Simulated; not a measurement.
Reactions of C$_{2}$H$_{6}$AlFS, SMILES `C[S][AlH][CH2]F`.

Program: an electronic-structure code. Geometries: PBE0-D4/def2-TZVP. ΔE: electronic, gas phase. CCSD(T)/CBS adds triple-zeta CCSD(T) − MP2 to the extrapolated MP2 energy (def2 sets, frozen cores). This one scheme is used for every species. DFT in def2-TZVPP. Elements past krypton have def2 core potentials. For Br, Ge, I outer-core shells are correlated without core-valence functions, which leaves a few kJ/mol of doubt a bond. Scalar relativity is left out up to krypton. One conformer a species, not always the lowest.

| reaction | MP2/CBS(def2) (kJ/mol) | CCSD/CBS(def2) (kJ/mol) | PBE-D4 (kJ/mol) | ωB97M-V (kJ/mol) |
| --- | --- | --- | --- | --- |
| `C[S][AlH][CH2]F` + `Brc1ccccc1` → `F[CH2][AlH][Br]` + `CSc1ccccc1` | -76 | -74 | -68 | -72 |
| `C[S][AlH][CH2]F` + HI → `F[CH2][AlH][I]` + CH₃SH | -50 | -47 | -37 | -42 |
| `C[S][AlH][CH2]F` → `[CH3][AlH][S]CF` | -42 | -38 | -39 | -40 |
| `C[S][AlH][CH2]F` + `CC[NH][GeH3]` → `C[S][AlH][GeH3]` + `CCNCF` | -31 | -35 | -50 | -36 |
| `C[S][AlH][CH2]F` + `C#CCCl` → `C[S][AlH][Cl]` + `C#CCCF` | -243 | -240 | -219 | -233 |
| `C[S][AlH][CH2]F` + `CO[SiH2][SiH3]` → `F[CH2][AlH][SiH3]` + `CO[SiH2]SC` | 33 | 33 | 31 | 33 |
| `C[S][AlH][CH2]F` + `O=CCO` → `O=CCOCF` + `C[S][AlH2]` | 29 | 25 | 30 | 24 |
| `C[S][AlH][CH2]F` → `C[S][Al]([CH3])[F]` | -327 | -313 | -291 | -303 |
| `C[S][AlH][CH2]F` + GeH₄ → `C[S][AlH][GeH3]` + `CF` | -57 | -57 | -57 | -48 |
| `C[S][AlH][CH2]F` + `BC[SiH2]Cl` → `[BH2][AlH][S]C` + `FCC[SiH2]Cl` | 67 | 57 | 62 | 65 |

Give the CCSD(T)/CBS values in the same order. (Best estimate.)

Computed: -72, -45, -39, -36, -236, 33, 26, -312, -57, 59 kJ/mol.

Largest T1 diagnostic: 0.014, for `O=CCO`.

Wall times of runs on species here (2 to 16 atoms): PBE-D4/def2-TZVPP single point (26 runs), 0.4 to 10 s each on 2 to 4 threads, plus one NVIDIA H100 GPU for 3 of the runs; PBE0-D4/def2-TZVP vibrational analysis (20 runs), 3.6 s to 3.2 min each on 2 to 4 threads, plus one NVIDIA H100 GPU for 3 of the runs. They ran on various AMD EPYC, Arm Neoverse and Intel Xeon processors (where recorded). Some hosts and some GPUs were shared, and the program was a development build.
